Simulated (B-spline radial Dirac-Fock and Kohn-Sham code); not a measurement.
**X-ray form factors of meitnerium in several charge states**

Level of theory: Dirac-Fock densities; a B-spline atomic structure program.

Configurations: Mt⁸⁰⁺ [Ar] 3d10 4s1; Mt⁸⁴⁺ [Ar] 3d7; Mt⁸⁵⁺ [Ar] 3d6; Mt⁸⁷⁺ [Ar] 3d4; Mt⁸⁹⁺ [Ar] 3d2. The first column is f₀ of Mt⁸⁰⁺, the others are differences from it.

```
s (Å⁻¹)   Mt⁸⁰⁺  Δ Mt⁸⁴⁺  Δ Mt⁸⁵⁺  Δ Mt⁸⁷⁺  Δ Mt⁸⁹⁺
      0  29.000   -4.000   -5.000   -7.000   -9.000
   0.05  28.994   -3.998   -4.998   -6.997   -8.997
    0.1  28.976   -3.993   -4.991   -6.989   -8.987
   0.15  28.945   -3.983   -4.981   -6.976   -8.972
    0.2  28.903   -3.970   -4.966   -6.958   -8.949
   0.25  28.848   -3.954   -4.947   -6.934   -8.921
    0.3  28.782   -3.934   -4.924   -6.905   -8.887
   0.35  28.704   -3.910   -4.897   -6.871   -8.846
    0.4  28.614   -3.883   -4.866   -6.832   -8.800
   0.45  28.513   -3.853   -4.831   -6.789   -8.748
    0.5  28.401   -3.819   -4.792   -6.740   -8.690
    0.6  28.144   -3.743   -4.705   -6.630   -8.558
    0.7  27.845   -3.656   -4.604   -6.502   -8.405
    0.8  27.506   -3.558   -4.490   -6.359   -8.233
    0.9  27.131   -3.451   -4.366   -6.202   -8.043
      1  26.721   -3.336   -4.233   -6.032   -7.838
    1.1  26.279   -3.215   -4.091   -5.850   -7.618
    1.2  25.810   -3.088   -3.943   -5.660   -7.387
    1.4  24.797   -2.825   -3.633   -5.258   -6.896
    1.6  23.708   -2.557   -3.314   -4.839   -6.380
```

Values without a named source are computed, but for edge energies of neutral atoms, which are taken from tables.
